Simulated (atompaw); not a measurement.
An all-electron radial function and its pseudo partner (Ac)

Columns: radius, all-electron u(r) and pseudo u(r) of the 6s shell (level -53.08 eV) of actinium in the configuration [Xe] 4f14 5d10 5f0 6s2 6p6 6d1 7s0 7p0; PBE, scalar-relativistic, PAW (atompaw) scheme, atompaw 4.2.0.5.

```json
{"r (bohr)": "0.115", "all-electron": "-0.2566", "pseudo": "0.1941"}
{"r (bohr)": "0.231", "all-electron": "0.3116", "pseudo": "0.3840"}
{"r (bohr)": "0.346", "all-electron": "0.1482", "pseudo": "0.5609"}
{"r (bohr)": "0.462", "all-electron": "-0.3420", "pseudo": "0.7226"}
{"r (bohr)": "0.577", "all-electron": "-0.5298", "pseudo": "0.8622"}
{"r (bohr)": "0.692", "all-electron": "-0.3914", "pseudo": "0.9777"}
{"r (bohr)": "0.808", "all-electron": "-0.0806", "pseudo": "1.0674"}
{"r (bohr)": "0.923", "all-electron": "0.2572", "pseudo": "1.1289"}
{"r (bohr)": "1.038", "all-electron": "0.5459", "pseudo": "1.1627"}
{"r (bohr)": "1.154", "all-electron": "0.7572", "pseudo": "1.1701"}
{"r (bohr)": "1.269", "all-electron": "0.8865", "pseudo": "1.1531"}
{"r (bohr)": "1.385", "all-electron": "0.9480", "pseudo": "1.1143"}
{"r (bohr)": "1.500", "all-electron": "0.9559", "pseudo": "1.0581"}
{"r (bohr)": "1.615", "all-electron": "0.9261", "pseudo": "0.9882"}
{"r (bohr)": "1.731", "all-electron": "0.8707", "pseudo": "0.9080"}
{"r (bohr)": "1.846", "all-electron": "0.8008", "pseudo": "0.8230"}
{"r (bohr)": "1.962", "all-electron": "0.7232", "pseudo": "0.7358"}
{"r (bohr)": "2.077", "all-electron": "0.6444", "pseudo": "0.6510"}
{"r (bohr)": "2.192", "all-electron": "0.5677", "pseudo": "0.5705"}
{"r (bohr)": "2.308", "all-electron": "0.4948", "pseudo": "0.4956"}
{"r (bohr)": "2.423", "all-electron": "0.4283", "pseudo": "0.4284"}
{"r (bohr)": "2.538", "all-electron": "0.3683", "pseudo": "0.3683"}
{"r (bohr)": "2.654", "all-electron": "0.3144", "pseudo": "0.3144"}
{"r (bohr)": "2.769", "all-electron": "0.2674", "pseudo": "0.2674"}
{"r (bohr)": "2.885", "all-electron": "0.2261", "pseudo": "0.2261"}
{"r (bohr)": "3.000", "all-electron": "0.1909", "pseudo": "0.1909"}
```

Problem. How many radial nodes do the two functions have?

Solution. The all-electron 6s function has n − l − 1 = 5 (the table is too coarse to show those close to the nucleus); the pseudo-wave has 0, since the states of the same l below it are removed with the core.

Problem. At about which radius was the pseudo-wave matched?

Solution. 2.50 bohr, where the columns begin to agree (steps of 0.12 bohr).

Problem. Is the pseudo-wave norm-conserving?

Solution. No, it belongs to a PAW set: the norm inside the radius is not constrained, and the difference is carried by the augmentation charge.

Time and hardware: the atompaw run behind this took 7.1 s of wall time on one thread (processor not recorded).
